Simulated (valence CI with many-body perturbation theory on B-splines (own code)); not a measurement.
# Valence orbitals of At⁴⁺

Level of theory: relativistic CI+MBPT: three valence electrons over a frozen Dirac-Fock core [Xe] 4f14 5d10, radial functions for each j: 11 s, 11 p, 9 d, 7 f, 5 g, 2 h, 1 i, with the one-electron correlation potential Σ1 (screened to all orders), the two-electron term Σ2, the three-electron term Σ3, Breit, model QED; selected single and double excitations, second order for the rest, scaled by the run's own slope (own B-spline code, finite nucleus).

No measured levels were compared; by estimate levels hold to about 250 cm⁻¹ or 0.2 % of their energy and the worst to 1 %, as in measured heavy ions of charge 2 to 7; those with d or f electrons hold less well. Core correlation moves these levels by up to 12000 cm⁻¹, and in measured spectra 5 to 20 % of such shifts remained as error; rates that hang on mixing are uncertain with them. The list stops below the first excitations out of the core.

These are the spectroscopic orbitals of the CI (the correlating ones are not listed), shaped by the core and the other valence electrons. h is the expectation value of the core's Dirac-Fock operator, without the valence repulsion; Σ1 is computed up to l = 3 at one energy for each symmetry, that of its lowest orbital but kept below the first core excitation, so for empty shells it is not the orbital's own correlation shift; Breit and QED include the response of the core.

```tsv
Orbital	h (hartree)	Σ1 (cm⁻¹)	Breit (cm⁻¹)	QED (cm⁻¹)	⟨r⟩ (bohr)
6s1/2	-3.1151	-16755	444	587	1.849
7s1/2	-1.6093	-3482	130	159	3.712
8s1/2	-0.99383	-1378	56.9	69.9	6.154
9s1/2	-0.67694	-707	30.8	37.6	9.176
6p1/2	-2.6182	-13776	646	33.4	2.089
7p1/2	-1.4083	-2969	189	8.6	4.177
8p1/2	-0.89407	-1280	89.6	4.0	6.778
9p1/2	-0.61982	-684	50.5	2.2	9.967
6p3/2	-2.4251	-11504	260	55.2	2.276
7p3/2	-1.3349	-2698	82.6	16.7	4.420
8p3/2	-0.85703	-1189	47.2	8.1	7.082
9p3/2	-0.59853	-644	27.0	4.6	10.32
6d3/2	-1.7577	-4579	72.5	-14.3	3.040
7d3/2	-1.0484	-1602	32.7	-6.2	5.502
8d3/2	-0.70389	-797	17.8	-3.3	8.525
6d5/2	-1.7306	-4268	20.8	-6.2	3.100
7d5/2	-1.0362	-1526	10.0	-2.7	5.574
8d5/2	-0.69724	-766	6.0	-1.4	8.613
5f5/2	-1.7291	-7482	-102	-14.5	2.522
6f5/2	-1.0594	-2488	-45.3	-8.3	5.085
5f7/2	-1.7276	-7144	-128	-11.9	2.528
6f7/2	-1.0566	-2350	-59.5	-6.6	5.102
5g7/2	-0.90812		-0.6	0.0	5.423
5g9/2	-0.90826		-0.6	0.1	5.422
```

Among the shells of the start configuration 6s2 6p1, Σ1 is largest in size for 6s1/2, where it is 2.5 % of h.

Lowest root of each symmetry, sizes in configuration state functions:

| J | Parity | Roots | Reference | Variational | Second order | Change by selected CI (cm⁻¹) | Change by second order (cm⁻¹) |
| --- | --- | --- | --- | --- | --- | --- | --- |
| 1/2 | even | 5 | 28 | 6221 | 33506 | -2630 | -2 |
| 3/2 | even | 5 | 39 | 9358 | 64380 | -1712 | -3 |
| 5/2 | even | 4 | 37 | 9470 | 76126 | -2467 | -5 |
| 1/2 | odd | 3 | 19 | 5427 | 34446 | -3485 | -4 |
| 3/2 | odd | 5 | 28 | 9749 | 62221 | -3337 | -4 |
| 5/2 | odd | 3 | 23 | 10012 | 85489 | -7676 | -12 |
| 7/2 | odd | 2 | 17 | 8781 | 81818 | -7575 | -12 |

The calculation behind this took 2.3 min (wall time) on one thread of Intel Xeon at 2.3 GHz. The host was shared with other jobs, which can slow a run.
